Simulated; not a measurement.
Values are calculated unless marked as measured or tabulated.
Question: Numerical settings for the mendelevium ion Md2+, [Rn] 5f13. Code: a radial shooting solver on a logarithmic mesh with Libxc functionals. Model: scalar-relativistic Kohn-Sham, PBE, spin-unpolarised, spherical densities, finite nucleus; Fermi nuclear charge, rms radius 5.89 fm (estimated from 0.836 A^(1/3) + 0.57 fm). The defaults (mesh step 0.008 in ln r, mesh end at 40 bohr or more with all orbitals vanishing there, Anderson mixing 0.5 over 9 steps, residual threshold near 1e-9 with the energy settled to 1e-9 hartree or 1e-11 of itself, here a cap of 81 iterations) give E = -35607.693 hartree and 5f at -20.337 eV in 16 iterations. Run on one thread of a shared host, so times are rough (Intel(R) Xeon(R) 6975P-C): 0.15 s of CPU time, 0.15 s wall, 16 iterations on 2299 mesh points. One setting is changed at a time: mesh step in ln r 0.03; mesh step in ln r 0.02; mesh step in ln r 0.2; mesh end (bohr) 5; mesh end (bohr) 400; residual threshold 0.001; residual threshold 0.1; mixing 0.05; linear mixing, mixing 0.8; linear mixing, mixing 0.2; mixing history 20; iteration cap 2. Which runs fail to converge, and which converge to a wrong energy?

Answer: Not converged within the cap: mesh step in ln r 0.2; linear mixing, mixing 0.8; linear mixing, mixing 0.2; iteration cap 2. Settings that end as converged yet miss the energy by more than 1 mhartree: mesh end (bohr) 5 (+0.00453 hartree).
